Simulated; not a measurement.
All values below come from an electronic-structure code with PBE0-D3(BJ)/def2-SVP. No frequencies were computed at this level.

Input:
```yaml
crystal:
  periodic: [false, false, false]
  atoms:
    - { symbol: C, position_ang: [2.649416, -1.065975, 0.050059] }
    - { symbol: C, position_ang: [3.264924, 0.115334, 0.163228] }
    - { symbol: Sn, position_ang: [1.782654, 1.655948, 0.231763] }
    - { symbol: C, position_ang: [0.450593, -0.035308, 0.055012] }
    - { symbol: C, position_ang: [-0.969783, 0.022095, 0.011346] }
    - { symbol: C, position_ang: [-1.89043, -0.991413, -0.101302] }
    - { symbol: C, position_ang: [-3.218448, -0.532894, -0.10912] }
    - { symbol: C, position_ang: [-3.310962, 0.820562, -0.003199] }
    - { symbol: S, position_ang: [-1.769134, 1.560282, 0.108269] }
    - { symbol: C, position_ang: [1.201461, -1.153715, -0.006512] }
    - { symbol: H, position_ang: [3.204864, -1.992263, -0.002778] }
    - { symbol: H, position_ang: [4.333158, 0.210317, 0.207543] }
    - { symbol: H, position_ang: [1.65318, 2.54792, 1.647229] }
    - { symbol: H, position_ang: [1.745125, 2.753618, -1.036818] }
    - { symbol: H, position_ang: [-1.620492, -2.029094, -0.175971] }
    - { symbol: H, position_ang: [-4.07325, -1.181181, -0.190135] }
    - { symbol: H, position_ang: [-4.192137, 1.430522, 0.016383] }
    - { symbol: H, position_ang: [0.759263, -2.134751, -0.097851] }
basis:
  gaussian: { orbitals: def2-svp }
hamiltonian:
  xc: pbe0
  dispersion: d3bj
relax:
  max_steps: 150
```

Output:

```
Functional definition: PBE0
2320 factors; integrals over basis functions are off by at most 4.2e-4 eV
mean field evaluation 1: about -25052.2236 eV, gradient 7.4e1 eV
mean field evaluation 2: about -25030.1213 eV, gradient 1.1e2 eV
mean field evaluation 4: about -25067.2432 eV, gradient 1.2e1 eV
mean field evaluation 8: about -25067.7393 eV, gradient 3.5e-1 eV
mean field evaluation 16: about -25067.7396 eV, gradient 2.7e-4 eV
mean field -25067.73960434 eV, -921.2224389351 hartree, gradient 5.0e-5 eV, S^2 0.000000; 0 other end points of the search recorded, 0 dependent functions left out
reference -25067.73964234 eV, -921.2224403318 hartree; 47, 47 occupied and 149, 149 virtual orbitals, 2320 factors
relax step   1: F+E_penalty+E_count = -25068.31729676 eV  Δ(F+E_penalty+E_count) = +0.000e0 eV  max|allowed force component| = 7.398e-1 eV/Å  Δτ_max = 0.0000 Å  (30 SCF iters, accepted)
these checks for a lower state are left out or cut short: starts, cluster_reference, orbital_swaps, neighbouring_geometries, increment
2320 factors; integrals over basis functions are off by at most 4.4e-4 eV
mean field -25067.83601003 eV, -921.2259817790 hartree, gradient 1.4e-5 eV, S^2 0.000000; 0 other end points of the search recorded, 0 dependent functions left out
reference -25067.83604837 eV, -921.2259831880 hartree; 47, 47 occupied and 149, 149 virtual orbitals, 2320 factors
relax step   2: F+E_penalty+E_count = -25068.40715773 eV  Δ(F+E_penalty+E_count) = -8.986e-2 eV  max|allowed force component| = 3.206e-1 eV/Å  Δτ_max = 0.1315 Å  (33 SCF iters, accepted)
these checks for a lower state are left out or cut short: starts, cluster_reference, orbital_swaps, neighbouring_geometries, increment
2320 factors; integrals over basis functions are off by at most 4.3e-4 eV
mean field evaluation 32: about -25067.8527 eV, gradient 1.3e-5 eV
mean field -25067.85271371 eV, -921.2265956280 hartree, gradient 1.3e-5 eV, S^2 0.000000; 0 other end points of the search recorded, 0 dependent functions left out
reference -25067.85275211 eV, -921.2265970391 hartree; 47, 47 occupied and 149, 149 virtual orbitals, 2320 factors
relax step   3: F+E_penalty+E_count = -25068.42455732 eV  Δ(F+E_penalty+E_count) = -1.740e-2 eV  max|allowed force component| = 1.172e-1 eV/Å  Δτ_max = 0.0619 Å  (34 SCF iters, accepted)
these checks for a lower state are left out or cut short: starts, cluster_reference, orbital_swaps, neighbouring_geometries, increment
2320 factors; integrals over basis functions are off by at most 4.3e-4 eV
mean field -25067.85328624 eV, -921.2266166682 hartree, gradient 1.2e-5 eV, S^2 0.000000; 0 other end points of the search recorded, 0 dependent functions left out
reference -25067.85332465 eV, -921.2266180796 hartree; 47, 47 occupied and 149, 149 virtual orbitals, 2320 factors
relax step   4: F+E_penalty+E_count = -25068.42518726 eV  Δ(F+E_penalty+E_count) = -6.299e-4 eV  max|allowed force component| = 4.380e-2 eV/Å  Δτ_max = 0.0029 Å  (27 SCF iters, accepted)
these checks for a lower state are left out or cut short: starts, cluster_reference, orbital_swaps, neighbouring_geometries, increment
2320 factors; integrals over basis functions are off by at most 4.3e-4 eV
mean field -25067.85338201 eV, -921.2266201876 hartree, gradient 1.8e-5 eV, S^2 0.000000; 0 other end points of the search recorded, 0 dependent functions left out
reference -25067.85342042 eV, -921.2266215990 hartree; 47, 47 occupied and 149, 149 virtual orbitals, 2320 factors
relax step   5: F+E_penalty+E_count = -25068.42531461 eV  Δ(F+E_penalty+E_count) = -1.274e-4 eV  max|allowed force component| = 1.404e-2 eV/Å  Δτ_max = 0.0023 Å  (25 SCF iters, accepted)
these checks for a lower state are left out or cut short: starts, cluster_reference, orbital_swaps, neighbouring_geometries, increment
2320 factors; integrals over basis functions are off by at most 4.3e-4 eV
mean field -25067.85338889 eV, -921.2266204405 hartree, gradient 1.3e-5 eV, S^2 0.000000; 0 other end points of the search recorded, 0 dependent functions left out
reference -25067.85342730 eV, -921.2266218518 hartree; 47, 47 occupied and 149, 149 virtual orbitals, 2320 factors
relax step   6: F+E_penalty+E_count = -25068.42532338 eV  Δ(F+E_penalty+E_count) = -8.766e-6 eV  max|allowed force component| = 1.239e-2 eV/Å  Δτ_max = 0.0021 Å  (26 SCF iters, accepted)
these checks for a lower state are left out or cut short: starts, cluster_reference, orbital_swaps, neighbouring_geometries, increment
2320 factors; integrals over basis functions are off by at most 4.3e-4 eV
mean field -25067.85341771 eV, -921.2266214994 hartree, gradient 5.7e-5 eV, S^2 0.000000; 0 other end points of the search recorded, 0 dependent functions left out
reference -25067.85345611 eV, -921.2266229108 hartree; 47, 47 occupied and 149, 149 virtual orbitals, 2320 factors
relax step   7: F+E_penalty+E_count = -25068.42534193 eV  Δ(F+E_penalty+E_count) = -1.855e-5 eV  max|allowed force component| = 1.657e-3 eV/Å  Δτ_max = 0.0012 Å  (22 SCF iters, accepted)
2320 factors; integrals over basis functions are off by at most 4.3e-4 eV
mean field evaluation 64: about -25067.7734 eV, gradient 2.5e-1 eV
mean field -25067.85341771 eV, -921.2266214994 hartree, gradient 5.7e-5 eV, S^2 0.000000; 1 other end points of the search recorded, 0 dependent functions left out
reference -25067.85345611 eV, -921.2266229108 hartree; 47, 47 occupied and 149, 149 virtual orbitals, 2320 factors
Total energy: -25068.42538033 eV, -921.2476407382 hartree
Atom 0 at     2.678560    -1.048704     0.052333 Å, force    -0.000163    -0.000101    -0.000029 eV/Å
Atom 1 at     3.318308     0.134207     0.165723 Å, force     0.000304     0.000141    -0.000078 eV/Å
Atom 2 at     1.823553     1.654002     0.232969 Å, force     0.000092     0.000079    -0.000025 eV/Å
Atom 3 at     0.446702    -0.006592     0.057853 Å, force     0.000173    -0.000085    -0.000615 eV/Å
Atom 4 at    -0.995627     0.028789     0.011507 Å, force     0.000130    -0.000475     0.000177 eV/Å
Atom 5 at    -1.919995    -0.996039    -0.102405 Å, force    -0.000598    -0.000125    -0.000168 eV/Å
Atom 6 at    -3.261494    -0.543200    -0.111724 Å, force     0.000127    -0.000500     0.000067 eV/Å
Atom 7 at    -3.363277     0.822914    -0.005339 Å, force    -0.000322    -0.000598     0.000116 eV/Å
Atom 8 at    -1.819522     1.554273     0.106006 Å, force     0.001618     0.001657     0.000450 eV/Å
Atom 9 at     1.211922    -1.127057    -0.003221 Å, force    -0.000649     0.000534     0.000150 eV/Å
Atom 10 at     3.233218    -1.993860    -0.002298 Å, force     0.000156    -0.000206     0.000157 eV/Å
Atom 11 at     4.406658     0.204082     0.207908 Å, force    -0.000006    -0.000104     0.000070 eV/Å
Atom 12 at     1.706550     2.519108     1.703823 Å, force     0.000127     0.000100     0.000110 eV/Å
Atom 13 at     1.801169     2.735260    -1.092147 Å, force    -0.000181     0.000052     0.000093 eV/Å
Atom 14 at    -1.632890    -2.045371    -0.177182 Å, force    -0.000100     0.000148    -0.000105 eV/Å
Atom 15 at    -4.127719    -1.201325    -0.194268 Å, force     0.000115     0.000199     0.000266 eV/Å
Atom 16 at    -4.266120     1.431378     0.013060 Å, force    -0.000931    -0.000412    -0.000532 eV/Å
Atom 17 at     0.760006    -2.121861    -0.095452 Å, force     0.000106    -0.000302    -0.000103 eV/Å
Dipole moment:    -0.067774    -0.099149    -0.010286 e Å
```

Cost: roughly 3 core-minutes.
